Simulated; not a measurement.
Charge is removed step by step from the 5f up level of the curium ion Cm3+, starting from [Rn] 5f(up 7, down 0). Calculated with a radial shooting solver on a logarithmic mesh with Libxc functionals: scalar-relativistic Kohn-Sham, PBE, spin-polarised, spherical densities, finite nucleus; Fermi nuclear charge, rms radius 5.8153 fm.

[
 {"removed (e)": "0", "E - E(0) (eV)": "0.000", "eigenvalue (eV)": "-32.270", "E minus straight line (eV)": "0.000"},
 {"removed (e)": "0.1", "E - E(0) (eV)": "3.306", "eigenvalue (eV)": "-33.752", "E minus straight line (eV)": "-0.686"},
 {"removed (e)": "0.2", "E - E(0) (eV)": "6.760", "eigenvalue (eV)": "-35.247", "E minus straight line (eV)": "-1.223"},
 {"removed (e)": "0.3", "E - E(0) (eV)": "10.365", "eigenvalue (eV)": "-36.756", "E minus straight line (eV)": "-1.610"},
 {"removed (e)": "0.4", "E - E(0) (eV)": "14.122", "eigenvalue (eV)": "-38.279", "E minus straight line (eV)": "-1.845"},
 {"removed (e)": "0.5", "E - E(0) (eV)": "18.031", "eigenvalue (eV)": "-39.815", "E minus straight line (eV)": "-1.928"},
 {"removed (e)": "0.6", "E - E(0) (eV)": "22.095", "eigenvalue (eV)": "-41.364", "E minus straight line (eV)": "-1.856"},
 {"removed (e)": "0.7", "E - E(0) (eV)": "26.314", "eigenvalue (eV)": "-42.925", "E minus straight line (eV)": "-1.628"},
 {"removed (e)": "0.8", "E - E(0) (eV)": "30.690", "eigenvalue (eV)": "-44.500", "E minus straight line (eV)": "-1.244"},
 {"removed (e)": "0.9", "E - E(0) (eV)": "35.224", "eigenvalue (eV)": "-46.086", "E minus straight line (eV)": "-0.702"},
 {"removed (e)": "1", "E - E(0) (eV)": "39.918", "eigenvalue (eV)": "-47.685", "E minus straight line (eV)": "0.000"}
]

Removing the whole electron costs 39.918 eV by Delta-SCF, against 32.270 eV from minus the eigenvalue at the starting occupation. Slater's transition state (half an electron removed) gives 39.815 eV. Integrating minus the eigenvalue over the occupation (Janak's theorem) gives 39.869 eV. In this scalar-relativistic scheme the density is built from large components alone, so the theorem holds only approximately. The mean slope of the eigenvalue, de/dn, is 15.4 eV per electron. Ionisation energy of Cm3+ in the NIST Atomic Spectra Database: 37.7 eV (semi-empirical).

Beside tabulated values, note that scalar-relativistic runs lack spin-orbit coupling.

Run times: 11 timed runs behind this took 0.42 to 0.43 s of wall time each (median 0.43 s), on one thread (processor not recorded).
